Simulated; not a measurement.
All-electron atom: Md51+ in [Kr] 4d10 4f4.

Method: scalar-relativistic Kohn-Sham, LB94 model potential, spin-polarised, spherical densities, finite nucleus; open shells are filled with parallel spins first (spin-orbit coupling, left out, can overturn this in heavy ions); Fermi nuclear charge, rms radius 5.89 fm (estimated from 0.836 A^(1/3) + 0.57 fm); computed with a radial shooting solver on a logarithmic mesh with Libxc functionals.

Energy parts (eV):
part                   energy
kinetic            1143956.51
electron-nucleus  -2255199.20
Hartree             202597.64
(The LB94 potential has no energy functional, so no total or exchange-correlation energy is given.)

Orbitals (lengths in bohr, moments of r in powers of bohr; <r^-3> diverges for s and p1/2; r(90%) holds 90 % of the orbital's charge):
orbital	occ.	eigenvalue (eV)	<1/r>	r(90%)	<r^-3>
1s up	1	-149109.3	146.9	0.0221	-
1s down	1	-149109.3	146.9	0.0221	-
2s up	1	-30931.50	34.71	0.0776	-
2s down	1	-30931.76	34.71	0.0776	-
2p up	3	-25239.24	27.32	0.0778	71900
2p down	3	-25239.47	27.32	0.0778	71900
3s up	1	-9824.058	12.71	0.187	-
3s down	1	-9823.260	12.72	0.187	-
3p up	3	-8270.582	10.69	0.199	18340
3p down	3	-8269.086	10.70	0.199	18370
3d up	5	-7125.288	9.791	0.188	1852
3d down	5	-7124.404	9.796	0.188	1854
4s up	1	-4205.149	5.845	0.375	-
4s down	1	-4194.799	5.840	0.375	-
4p up	3	-3666.993	5.071	0.405	5742
4p down	3	-3657.459	5.064	0.406	5724
4d up	5	-3219.236	4.659	0.416	565.5
4d down	5	-3209.838	4.652	0.417	563.7
4f up	4	-2814.739	4.384	0.393	140.5
4f down	0	-2805.554	4.385	0.393	140.8

The highest occupied level is 4f up at -2814.7 eV. For comparison, the ionisation energy in NIST's Atomic Spectra Database is 2760 eV (theoretical). In exact Kohn-Sham theory the highest level is minus the ionisation energy, but local and semilocal functionals leave it too shallow, through self-interaction and a potential that decays too fast; potentials with the right tail come closer. The electron density at the nucleus is 1.497e+07 e/bohr^3 (large components only). Spin moment in Bohr magnetons: 4. The spin density at the nucleus is -45.8 e/bohr^3 (1s 0.4, 2s 15.0, 3s -188.6, 4s 127.5).

Cost: the calculation behind this needed 0.29 s (wall time) on one thread (processor not recorded).
